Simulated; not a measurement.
Consider the formal exchange of groups at the Al–B bond: `C=N[BH][AlH][NH2]` + `F[SiH2][SiH3]` → `[NH2][AlH][SiH](F)[SiH3]` + `BN=C`.

Computed with an electronic-structure code on PBE0-D4/def2-TZVP structures; ΔE is electronic, products minus reactants. CCSD(T)/CBS adds triple-zeta CCSD(T) − MP2 to the extrapolated MP2 energy (def2 sets, frozen cores). Functionals use def2-TZVPP. B3LYP here is the variant with VWN-RPA as its local correlation; programs differ in this. Each species was taken in one conformer, which may not be the lowest.

`C=N[BH][AlH][NH2]`:

```xyz
11

C    -1.979    0.228    1.097
N    -1.454   -0.037   -0.003
B    -0.835   -0.315   -1.161
Al    1.294   -0.250   -1.095
N     2.046    0.171    0.455
H    -2.241    1.254    1.366
H    -2.199   -0.557    1.823
H    -1.516   -0.571   -2.114
H     2.305   -0.540   -2.289
H     1.540    0.382    1.300
H     3.038    0.236    0.620
```

`F[SiH2][SiH3]`:

```xyz
8

F     1.060   -1.467   -1.367
Si    0.932   -0.686    0.032
Si   -0.948    0.711   -0.007
H     0.825   -1.705    1.110
H     2.181    0.095    0.230
H    -0.829    1.724   -1.088
H    -1.034    1.410    1.304
H    -2.188   -0.082   -0.214
```

`[NH2][AlH][SiH](F)[SiH3]`:

```xyz
12

N     1.339   -2.468   -0.643
Al    1.467   -0.857    0.068
Si   -0.632    0.140    0.880
F    -1.832   -0.941    0.723
Si   -1.235    2.110   -0.247
H     2.104   -2.999   -1.027
H     0.481   -2.992   -0.709
H     2.883   -0.145    0.113
H    -0.562    0.494    2.331
H    -2.518    2.681    0.244
H    -0.148    3.104   -0.021
H    -1.348    1.872   -1.712
```

`BN=C`:

Cartesian coordinates in Å:
```
B 0.011 0.635 1.137
N 0.000 -0.023 -0.042
C -0.011 -0.629 -1.125
H 0.365 0.049 2.118
H -0.333 1.781 1.158
H 0.864 -0.638 -1.782
H -0.895 -1.175 -1.464
```

```json
{"level": "r2SCAN-D4", "ΔE (kcal/mol)": "-3.5", "difference from CCSD(T)/CBS": "0.4"}
{"level": "PBE0-D4", "ΔE (kcal/mol)": "-4.8", "difference from CCSD(T)/CBS": "-0.9"}
{"level": "B3LYP-D4", "ΔE (kcal/mol)": "-4.2", "difference from CCSD(T)/CBS": "-0.3"}
{"level": "ωB97X-V", "ΔE (kcal/mol)": "-4.9", "difference from CCSD(T)/CBS": "-1.0"}
{"level": "B2PLYP", "ΔE (kcal/mol)": "-3.7", "difference from CCSD(T)/CBS": "0.2"}
{"level": "PBE", "ΔE (kcal/mol)": "-4.1", "difference from CCSD(T)/CBS": "-0.2"}
{"level": "r2SCAN", "ΔE (kcal/mol)": "-3.4", "difference from CCSD(T)/CBS": "0.5"}
{"level": "PBE0", "ΔE (kcal/mol)": "-4.7", "difference from CCSD(T)/CBS": "-0.8"}
{"level": "MP2/def2-TZVPP", "ΔE (kcal/mol)": "-3.4", "difference from CCSD(T)/CBS": "0.5"}
{"level": "SCS-MP2/def2-TZVPP", "ΔE (kcal/mol)": "-3.6", "difference from CCSD(T)/CBS": "0.3"}
{"level": "CCSD/def2-TZVPP", "ΔE (kcal/mol)": "-4.2", "difference from CCSD(T)/CBS": "-0.3"}
{"level": "CCSD(T)/def2-TZVPP", "ΔE (kcal/mol)": "-3.8", "difference from CCSD(T)/CBS": "0.1"}
{"level": "MP2/def2-QZVPP", "ΔE (kcal/mol)": "-3.4", "difference from CCSD(T)/CBS": "0.5"}
{"level": "HF/CBS(def2)", "ΔE (kcal/mol)": "-5.3", "difference from CCSD(T)/CBS": "-1.4"}
{"level": "MP2/CBS(def2)", "ΔE (kcal/mol)": "-3.5", "difference from CCSD(T)/CBS": "0.4"}
{"level": "CCSD/CBS(def2)", "ΔE (kcal/mol)": "-4.3", "difference from CCSD(T)/CBS": "-0.4"}
{"level": "CCSD(T)/CBS", "ΔE (kcal/mol)": "-3.9", "difference from CCSD(T)/CBS": "0"}
```

Largest T1 diagnostic among the species: 0.017.

In def2-TZVPP, CCSD(T) changes the Hartree–Fock value by +1.7 kcal/mol (the triples alone add +0.4 kcal/mol) and MP2 changes it by +2.1 kcal/mol.

CCSD(T)/CBS has its own doubt, a few kJ/mol and more with outer-core shells, so smaller differences from it don't rank the levels.

Wall-clock times of runs on species here (7 to 12 atoms): PBE0-D4/def2-TZVPP single point (4 runs), 1.2 to 4.2 s each; B3LYP-D4/def2-TZVPP single point (4 runs), 1.7 to 7 s each; wB97X-V/def2-TZVPP single point (4 runs), 3.7 to 10 s each; MP2/def2-QZVPP single point (4 runs), 7.5 to 29 s each; PBE0-D4/def2-TZVP vibrational analysis (3 runs), 40 s to 1.9 min each; CCSD(T)/def2-TZVPP single point (4 runs), 12 s to 3.9 min each. They ran on 2 to 4 threads of Arm Neoverse V1 (where recorded). Some hosts were shared, and the program was a development build.
